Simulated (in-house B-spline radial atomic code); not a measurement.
Orbital energies and mean radii along the 33-electron series, configuration [Ar] 3d10 4s2 4p3. The effective charge is n√(-2ε), a non-relativistic measure. Computed with a B-spline radial code for spherical atoms: Dirac-Hartree-Fock, average of the configuration, finite nuclei.

```csv
ion,Z,energy of 3p3/2 (Eh),mean radius of 3p3/2 (bohr),energy of 3p1/2 (Eh),mean radius of 3p1/2 (bohr),energy of 4p1/2 (Eh),mean radius of 4p1/2 (bohr),effective charge of 3p3/2
Hg47+,80,-190.75,0.182,-207.5,0.16745,-98.856,0.35116,58.595
Tl48+,81,-197.53,0.17917,-215.36,0.16445,-102.81,0.34456,59.628
Pb49+,82,-204.43,0.17642,-223.4,0.16152,-106.85,0.33815,60.661
Bi50+,83,?,?,?,?,?,?,?
Po51+,84,?,?,?,?,?,?,?
At52+,85,-225.87,0.16863,-248.64,0.15317,-119.52,0.32004,63.763
Rn53+,86,-233.27,0.16617,-257.43,0.15052,-123.93,0.31434,64.799
Fr54+,87,-240.79,0.16378,-266.42,0.14793,-128.44,0.3088,65.835
Ra55+,88,-248.44,0.16145,-275.62,0.1454,-133.04,0.30341,66.872
```

(1) Fill in the row of Bi50+.

(2) Fill in the row of Po51+.

(3) How does the screening of 3p3/2 change?

## Answers

(1) energy of 3p3/2 (Eh): -211.45; mean radius of 3p3/2 (bohr): 0.17376; energy of 3p1/2 (Eh): -231.62; mean radius of 3p1/2 (bohr): 0.15867; energy of 4p1/2 (Eh): -110.98; mean radius of 4p1/2 (bohr): 0.33194; effective charge of 3p3/2: 61.694.

(2) energy of 3p3/2 (Eh): -218.6; mean radius of 3p3/2 (bohr): 0.17116; energy of 3p1/2 (Eh): -240.03; mean radius of 3p1/2 (bohr): 0.15588; energy of 4p1/2 (Eh): -115.2; mean radius of 4p1/2 (bohr): 0.3259; effective charge of 3p3/2: 62.728.

(3) Z less the effective charge goes from 21.40 at Z = 80 to 21.13 at Z = 88; as the effective charge is taken from the energy by the non-relativistic formula, relativistic binding enters this too.

Timing: 9 timed runs behind this needed 0.53 to 1.1 s of wall time each (median 0.66 s), on one thread (processor not recorded).
